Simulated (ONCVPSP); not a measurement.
**Scattering properties, ONCV potential for Rh**

| Item | Value |
| --- | --- |
| Element | rhodium |
| Generator | ONCVPSP 4.0.1 |
| Type | optimised norm-conserving Vanderbilt (ONCV) |
| Functional | PBE |
| Relativity | scalar-relativistic |
| Frozen core | [Ar] 3d10 |
| Valence charge | 17 |
| Reference configuration | 4s2 4p6 4d8 5s1 |
| Partial waves | 4s+5s: rc 1.50 bohr, ncon 5, nbas 8, qcut 7.3 1/bohr, 2 projectors; 4p: rc 1.10 bohr, ncon 4, nbas 7, qcut 9 1/bohr, 2 projectors, debl 2.1 Ha; 4d: rc 1.10 bohr, ncon 4, nbas 7, qcut 9.5 1/bohr, local |
| Local potential | the d channel |
| Core correction | Teter function, parameters optimised by the program |

The phase is arctan(r·R′/R) of the radial function R(r), unwrapped; energies in Ha, scanned from -5 to 5 Ha. A pole is an energy at which the radial function vanishes at the test radius. The pseudo phase is shifted by a multiple of π to meet the all-electron one at the reference energy, and phase errors are pseudo minus all-electron; the curves can meet again beyond the range given. Levels narrower than the energy grid can be missing from the lists of poles.

For each channel, where are the poles, and over which energies does the pseudopotential scatter like the atom?

```
channel  radius (bohr)  reference energy (Ha)  poles, all-electron  poles, pseudo  unbroken range about the reference energy with phases within 0.05 rad  phase error 1 Ha above the reference energy (rad)
      s           1.52                  -0.16                -2.35          -2.35                                                        the whole range                                             -0.000
      p           1.11                  -1.85                 2.85           2.85                                                        the whole range                                             +0.000
      d           1.11                  -0.22                 none           none                                                        the whole range                                             -0.001
```

Phases in the s channel:

| E (Ha) | all-electron | pseudo |
| --- | --- | --- |
| -4.96 | 1.084 | 1.084 |
| -4.72 | 1.015 | 1.015 |
| -4.48 | 0.911 | 0.911 |
| -4.24 | 0.739 | 0.739 |
| -4.00 | 0.426 | 0.426 |
| -3.76 | -0.122 | -0.122 |
| -3.52 | -0.728 | -0.728 |
| -3.28 | -1.107 | -1.107 |
| -3.04 | -1.313 | -1.313 |
| -2.80 | -1.436 | -1.436 |
| -2.56 | -1.518 | -1.518 |
| -2.32 | -1.578 | -1.578 |
| -2.08 | -1.625 | -1.625 |
| -1.84 | -1.664 | -1.664 |
| -1.60 | -1.699 | -1.699 |
| -1.36 | -1.731 | -1.731 |
| -1.12 | -1.761 | -1.761 |
| -0.88 | -1.792 | -1.792 |
| -0.64 | -1.824 | -1.824 |
| -0.40 | -1.859 | -1.859 |
| -0.16 | -1.897 | -1.897 |
| 0.08 | -1.940 | -1.940 |
| 0.32 | -1.990 | -1.990 |
| 0.56 | -2.052 | -2.052 |
| 0.80 | -2.127 | -2.127 |
| 1.04 | -2.224 | -2.224 |
| 1.28 | -2.351 | -2.351 |
| 1.52 | -2.520 | -2.521 |
| 1.76 | -2.743 | -2.744 |
| 2.00 | -3.020 | -3.022 |
| 2.24 | -3.322 | -3.325 |
| 2.48 | -3.602 | -3.605 |
| 2.72 | -3.828 | -3.831 |
| 2.96 | -3.998 | -4.001 |
| 3.20 | -4.126 | -4.129 |
| 3.44 | -4.222 | -4.225 |
| 3.68 | -4.296 | -4.299 |
| 3.92 | -4.355 | -4.357 |
| 4.16 | -4.402 | -4.405 |
| 4.40 | -4.441 | -4.444 |
| 4.64 | -4.474 | -4.477 |
| 4.88 | -4.502 | -4.505 |

The ONCVPSP run behind this took 5.7 s (wall time) on one thread (processor not recorded).
